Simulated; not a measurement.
Mulliken charges of `C[S][In]([Cl])[Cl]` from PBE/def2-TZVPP (PBE0-D4/def2-TZVP geometry).

```
atom   x (Å)   y (Å)   z (Å)  charge (e)
  C1  -0.664  -0.694   1.172      -0.263
  S2   0.638   0.580   1.139      -0.247
 In3   0.880   0.906  -1.174       0.768
 Cl4  -0.440  -0.332  -2.623      -0.337
 Cl5   2.358   2.387  -2.141      -0.319
  H6  -0.345  -1.606   0.672       0.135
  H7  -0.837  -0.909   2.227       0.128
  H8  -1.590  -0.332   0.728       0.135
```

Q: By hand: the dipole of these point charges (1 e Å = 4.8032 D).

A: Σ q r = (-0.279, -0.292, 0.550) e Å, of length 0.682 e Å = 3.28 D.

Q: How does the dipole of the full density compare? (Estimate.)

A: The calculation gave: (-0.244, -0.255, 0.449) e Å, 2.74 D; the point charges give 1.20 times that, at 2° from its direction.

Point charges leave out the atoms' own dipoles, such as those of lone pairs, and Mulliken's split depends on the basis, so the two needn't agree.

Wall times of runs on this molecule (8 atoms): PBE0-D4/def2-TZVPP single point, 4.4 s; PBE0-D4/def2-TZVP relaxation, 99 s; PBE0-D4/def2-TZVP vibrational analysis, 2.8 min. They ran on 4 threads of Arm Neoverse V2. The hosts were shared with other jobs. The program was a development build.
